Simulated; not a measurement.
Reactions of BCl2H (`ClBCl`).

Computed with an electronic-structure code on PBE0-D4/def2-TZVP structures; ΔE is electronic, products minus reactants. CCSD(T)/CBS is the MP2 limit (def2-TZVPP, def2-QZVPP) plus CCSD(T) − MP2 in def2-TZVPP, frozen cores. Small cases extrapolate CCSD(T) itself. Functionals use def2-TZVPP. B3LYP here is the variant with VWN-RPA as its local correlation; programs differ in this. Open shells (•) are unrestricted, without spin–orbit coupling. Elements past krypton have def2 core potentials. For In, Se, Sn outer-core shells are correlated without core-valence functions, which leaves a few kJ/mol of doubt a bond. Scalar relativity is left out up to krypton. One conformer a species, not always the lowest.

| reaction | CCSD(T)/CBS(def2) (kJ/mol) |
| --- | --- |
| `ClBCl` + `C[Se][InH][Cl]` → `C[Se]B(Cl)Cl` + `[Cl][InH2]` | 46 |
| `ClBCl` + NH₃ → `NBCl` + HCl | -47 |
| `ClBCl` + `N[SiH2]CCl` → `N[SiH2]CBCl` + Cl₂ | ? |
| `ClBCl` + `C1CO1` → `ClBC1CO1` + HCl | ? |
| `ClBCl` + `[Cl][SnH]([Cl])[SeH]` → `ClB(Cl)[SeH]` + `[Cl][SnH2][Cl]` | 22 |
| `ClBCl` + `OBNCO` → `OCNBCl` + `OBCl` | ? |
| `ClBCl` + `O=C[SiH](O)S` → `O=CBCl` + `O[SiH](S)Cl` | -17 |
| `ClBCl` + ethylmethylamine → `CCN(C)BCl` + HCl | -65 |
| `ClBCl` + ethanol → `CCOBCl` + HCl | -60 |
| `ClBCl` + `[CH3]`• → `Cl[B]Cl`• + CH₄ | -11 |

Problem. Fill in the missing values. (Estimate.)

Solution. The calculation gave: `ClBCl` + `N[SiH2]CCl` → `N[SiH2]CBCl` + Cl₂: +163.2 kJ/mol; `ClBCl` + `C1CO1` → `ClBC1CO1` + HCl: +74.2 kJ/mol; `ClBCl` + `OBNCO` → `OCNBCl` + `OBCl`: -28.0 kJ/mol.

Largest T1 diagnostic: 0.016, for `O=CBCl`.

Extrapolated directly: `ClBCl` + `[CH3]`• → `Cl[B]Cl`• + CH₄.

Wall times of runs on species here (2 to 15 atoms): PBE0-D4/def2-TZVPP single point (28 runs), 0.2 to 20 s each on 2 to 4 threads, plus one NVIDIA H100 GPU for one of the runs; PBE0-D4/def2-TZVP vibrational analysis (23 runs), 1.5 s to 3.1 min each on 2 to 4 threads. They ran on various AMD EPYC, Arm Neoverse and Intel Xeon processors (where recorded). Some hosts and some GPUs were shared with other jobs. The program was a development build.
